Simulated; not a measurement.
Exchange energies: the exact (Fock) value of the Kohn-Sham orbitals and density-functional approximations, in hartree. Species: Ca+ [Ar] 4s1; Se4+ [Ar] 3d10 4s2; Al+ [Ne] 3s2; Yb [Xe] 4f14 6s2. Method: non-relativistic Kohn-Sham, PBE, spin-polarised, spherical densities, point nucleus; computed with a radial shooting solver on a logarithmic mesh with Libxc functionals. Every spin shell is full or empty, so the densities are truly spherical. Functionals are evaluated on that one density, not self-consistently.

| functional | Ca+ | Se4+ | Al+ | Yb |
|---|---|---|---|---|
| exact | -35.0803 | -84.0822 | -17.8561 | -275.800 |
| LDA | -32.489 | -79.355 | -16.353 | -265.34 |
| B88 | -35.080 | -84.227 | -17.876 | -276.76 |
| PBE | -34.898 | -83.822 | -17.780 | -275.60 |
| PW91 | -35.048 | -84.184 | -17.853 | -276.70 |
| OPTX | -35.135 | -84.875 | -17.864 | -281.31 |
| WC | -34.574 | -83.319 | -17.568 | -274.73 |
| AM05 | -32.783 | -79.772 | -16.559 | -265.96 |
| revTPSS | -34.885 | -83.492 | -17.810 | -274.01 |
| r2SCAN | -35.078 | -84.110 | -17.871 | -275.93 |
| MS2 | -35.080 | -83.803 | -17.907 | -274.70 |
| MVS | -35.011 | -84.144 | -17.823 | -276.49 |

Time and hardware: 4 timed runs behind this took 0.26 to 0.68 s of wall time each, on one thread (processor not recorded).
